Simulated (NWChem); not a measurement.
System: InH$_{5}$S; SMILES of its parts S.[InH3]

NWChem input:

```
start job
memory heap 200 mb stack 900 mb global 1100 mb
geometry units angstroms
  In    -0.509939    -0.326159     0.010539
  H     -0.154612    -1.300900     1.344871
  H     -1.616135     0.944107     0.147287
  H     -0.156659    -0.926085    -1.545289
  S      1.761763     1.154723     0.015825
  H      2.463990     0.115703    -0.433077
  H      1.505708     1.587695    -1.218302
end
basis spherical
  * library def2-svp
end
ecp
  In library def2-ecp
end
dft
  xc pbe0
  iterations 150
end
driver
  maxiter 120
end
task dft optimize
dft
  grid fine
  convergence energy 1d-8 density 1d-7
end
task dft freq numerical
```

NWChem printed, in part:

```
             Northwest Computational Chemistry Package (NWChem) 7.3.0
             --------------------------------------------------------

 C1  symmetry detected

                             Geometry "geometry" -> ""
                             -------------------------

 Output coordinates in angstroms (scale by  1.889725989 to convert to a.u.)

  No.       Tag          Charge          X              Y              Z
 ---- ---------------- ---------- -------------- -------------- --------------
    1 In                  49.0000     0.00004584    -0.69118499     0.01224381
    2 H                    1.0000     1.47008711    -0.94113609     0.80805930
    3 H                    1.0000    -1.46422997    -0.94181493     0.81786550
    4 H                    1.0000    -0.00567494    -0.68789660    -1.69224297
    5 S                   16.0000     0.00026291     2.01990648     0.07267885
    6 H                    1.0000     0.95865982     2.06042665    -0.85145956
    7 H                    1.0000    -0.96529486     2.05998170    -0.84503055

 Effective nuclear repulsion energy (a.u.)     238.0056442843

                                Z-matrix (autoz)
                                --------

 Units are Angstrom for bonds and degrees for angles

[...]

      ----------------------
      Optimization converged
      ----------------------

  Step       Energy      Delta E   Gmax     Grms     Xrms     Xmax
  ---- ---------------- -------- -------- -------- -------- --------
@   10    -591.01342584 -4.8D-08  0.00001  0.00000  0.00027  0.00087
                                     ok       ok       ok       ok

                                Z-matrix (autoz)
                                --------

 Units are Angstrom for bonds and degrees for angles

[...]

 Rotational Constants
 --------------------
 A=   1.337051 cm-1  (  1.923676 K)
 B=   0.074202 cm-1  (  0.106757 K)
 C=   0.074077 cm-1  (  0.106577 K)

 Temperature                      =   298.15K
 frequency scaling parameter      =   1.0000

 Zero-Point correction to Energy  =   22.012 kcal/mol  (  0.035078 au)
 Thermal correction to Energy     =   25.942 kcal/mol  (  0.041341 au)
 Thermal correction to Enthalpy   =   26.534 kcal/mol  (  0.042284 au)

 Total Entropy                    =   79.278 cal/mol-K
   - Translational                =   40.946 cal/mol-K (mol. weight = 151.9153)
   - Rotational                   =   24.888 cal/mol-K (symmetry #  =        1)
   - Vibrational                  =   13.444 cal/mol-K

 Cv (constant volume heat capacity) =   19.380 cal/mol-K
   - Translational                  =    2.979 cal/mol-K
   - Rotational                     =    2.979 cal/mol-K
   - Vibrational                    =   13.421 cal/mol-K

[normal modes left out]

 ----------------------------------------------------------------------------
 Normal Eigenvalue ||           Projected Infra Red Intensities
  Mode   [cm**-1]  || [atomic units] [(debye/angs)**2] [(KM/mol)] [arbitrary]
 ------ ---------- || -------------- ----------------- ---------- -----------
    1       -0.000 ||    0.001220           0.028         1.190       0.187
    2       -0.000 ||    0.000000           0.000         0.000       0.000
    3       -0.000 ||    0.000437           0.010         0.426       0.067
    4        0.000 ||    0.000365           0.008         0.356       0.056
    5        0.000 ||    0.004492           0.104         4.379       0.689
    6        0.000 ||    0.002870           0.066         2.798       0.440
    7       62.641 ||    0.012802           0.295        12.480       1.964
    8      144.466 ||    0.009669           0.223         9.426       1.483
    9      247.559 ||    0.008057           0.186         7.855       1.236
   10      264.286 ||    0.016282           0.376        15.872       2.498
   11      426.411 ||    0.019650           0.453        19.156       3.014
   12      462.211 ||    0.000335           0.008         0.326       0.051
   13      611.080 ||    0.155564           3.589       151.651      23.863
   14      615.085 ||    0.156335           3.607       152.403      23.981
   15      623.465 ||    0.293236           6.765       285.861      44.981
   16     1182.804 ||    0.000576           0.013         0.562       0.088
   17     1753.961 ||    0.304507           7.025       296.849      46.710
   18     1772.930 ||    0.321310           7.413       313.229      49.287
   19     1778.748 ||    0.048585           1.121        47.363       7.453
   20     2717.937 ||    0.007807           0.180         7.610       1.198
   21     2741.411 ||    0.004924           0.114         4.800       0.755
 ----------------------------------------------------------------------------
```

Level: PBE0/def2-SVP with def2 effective core potentials on In. def2 effective core potentials on In; no spin-orbit coupling.
